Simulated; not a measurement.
Reactions of `C[SiH2][SiH](O)Cl`.

Gas-phase electronic energies from the program, PBE0-D4/def2-TZVP geometries. CBS: MP2 limit from def2 TZ/QZ plus the TZ coupled-cluster correction, frozen cores. This one scheme is used for every species. DFT in def2-TZVPP. def2 core potentials past Kr. For Br, Ge, Mo outer-core shells are correlated without core-valence functions, which leaves a few kJ/mol of doubt a bond. Scalar relativity is left out up to krypton. One conformer a species, not always the lowest.

```
                                                                                                        reaction  CCSD(T)/CBS(def2) (kcal/mol)
                                               `C[SiH2][SiH](O)Cl` + `C1CCCC1` → `CC1CCCC1` + `O[SiH]([SiH3])Cl`                           8.1
`C[SiH2][SiH](O)Cl` + `[O]=[Mo]([OH])([OH])([Cl])[Cl]` → `C[SiH2][SiH](Cl)Cl` + `[O]=[Mo]([OH])([OH])([OH])[Cl]`                           6.6
                            `C[SiH2][SiH](O)Cl` + `[OH][AlH][AlH2]` → `C[SiH2][SiH]([AlH2])Cl` + `[OH][AlH][OH]`                         -11.4
                             `C[SiH2][SiH](O)Cl` + `[F][Al]([Cl])[Br]` → `C[SiH2][Al]([F])[Cl]` + `O[SiH](Cl)Br`                             ?
                                       `C[SiH2][SiH](O)Cl` + `N[SiH](O)F` → `O[Si@H](F)N[Si@H](O)Cl` + `C[SiH3]`                             ?
                                   `C[SiH2][SiH](O)Cl` + `CO[SiH](N)O` → `CO[Si@@H](O)[Si@@H](O)Cl` + `C[SiH2]N`                           9.6
                                   `C[SiH2][SiH](O)Cl` + `C[O][GeH2][SH]` → `CO[SiH](O)Cl` + `C[SiH2][GeH2][SH]`                         -25.9
                            `C[SiH2][SiH](O)Cl` + `Cl[SiH2][NH][GeH3]` → `C[SiH2]N[SiH2]Cl` + `O[SiH](Cl)[GeH3]`                         -15.4
                                      `C[SiH2][SiH](O)Cl` + `C[SiH](O)O` → `C[Si@@H](O)O[Si@H](O)Cl` + `C[SiH3]`                             ?
                                               `C[SiH2][SiH](O)Cl` + `C#CNCN` → `C#CN(C)CN` + `O[SiH]([SiH3])Cl`                          13.8
```

Task: Fill in the missing values. (Best estimate.)

Result: the program gave: `C[SiH2][SiH](O)Cl` + `[F][Al]([Cl])[Br]` → `C[SiH2][Al]([F])[Cl]` + `O[SiH](Cl)Br`: +9.7 kcal/mol; `C[SiH2][SiH](O)Cl` + `N[SiH](O)F` → `O[Si@H](F)N[Si@H](O)Cl` + `C[SiH3]`: -21.6 kcal/mol; `C[SiH2][SiH](O)Cl` + `C[SiH](O)O` → `C[Si@@H](O)O[Si@H](O)Cl` + `C[SiH3]`: -34.8 kcal/mol.

Largest T1 diagnostic: 0.024, for `[O]=[Mo]([OH])([OH])([OH])[Cl]`.

Wall-clock times of runs on species here (4 to 18 atoms): PBE0-D4/def2-TZVPP single point (29 runs), 0.45 to 10 s each on 2 to 4 threads, plus one NVIDIA H100 GPU for 4 of the runs; PBE0-D4/def2-TZVP relaxation (29 runs), 2.6 s to 2.8 min each on 2 to 4 threads, plus one NVIDIA H100 GPU for 8 of the runs; CCSD(T)/def2-TZVPP single point (29 runs), 2.7 s to 22 min each on 2 to 4 threads, plus one NVIDIA H100 GPU for 9 of the runs; PBE0-D4/def2-TZVP vibrational analysis (15 runs), 11 s to 4.1 min each on 2 to 4 threads. They ran on various AMD EPYC, Arm Neoverse and Intel Xeon processors (where recorded). Some hosts and some GPUs were shared with other jobs. The program was a development build.
